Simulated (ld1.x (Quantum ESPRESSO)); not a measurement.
**Cm: what ld1.x (Quantum ESPRESSO) 7.5 does with a changed input**

Command:

```bash
ld1.x < Cm.in > Cm.out
```

Input:

```
&input
   title='Cm', zed=96., rel=1, dft='PZ', iswitch=3, beta=0.002,
   config='[Rn] 5f7 6d1.5 7s1.5 7p0',
   nld=4, rlderiv=3.15, eminld=-6.0, emaxld=5.0, deld=0.02
 /
 &inputp
   pseudotype=1, tm=.true., lloc=1,
   nlcc=.true., new_core_ps=.true., rcore=1.10,
   file_pseudopw='Cm.pp', file_wfcaegen='ae.wfc', file_wfcncgen='nc.wfc'
 /
4
6S  1  0   2.00   0.00  1.55  1.55  0.0
6D  3  2   1.50   0.00  2.90  2.90  0.0
5F  4  3   7.00   0.00  1.25  1.25  0.0
6P  2  1   6.00   0.00  2.70  2.70  0.0
 &test
   configts(1)='5f7 6s2 6p6 6d1.5 7s1.5 7p0'
 /
```

This is an input that runs to its end, with one change: mixing beta=0.002. The unchanged file is no sound one. ld1.x takes every shell without a wave as core, so the model core holds the 7s electrons as well and exchange and correlation see them twice. This cancels in the reference configuration, but the file is broken for other ones, and its errors say nothing about a proper core correction.

Task: How does the run end?

Result: The program runs through. The occupied levels of the test differ from the all-electron ones by at most 0.00797 Ry (unchanged input: 0.00797 Ry). Messages: warning: convergence not achieved.

```

     Etot =  -62420.659804 Ry,  -31210.329902 Ha, -849276.341832 eV
     Etotps =  -270.193583 Ry,    -135.096792 Ha,   -3676.170977 eV

     Ekin =     124.841370 Ry,      62.420685 Ha,    1698.553376 eV
     Encl =    -387.097256 Ry,    -193.548628 Ha,   -5266.726478 eV
     Ehrt =     174.739729 Ry,      87.369865 Ha,    2377.455134 eV
     Ecxc =    -104.669351 Ry,     -52.334675 Ha,   -1424.099068 eV
     (Ecc =     -75.444564 Ry,     -37.722282 Ha,   -1026.475591 eV)
     Epseu=     -78.008076 Ry,     -39.004038 Ha,   -1061.353941 eV

     ---------------------- End of pseudopotential test ----------------------
```

Cost: of two timed runs behind this, the shorter needed 2.7 s of wall time and the longer 3.6 s, on one thread (processor not recorded).
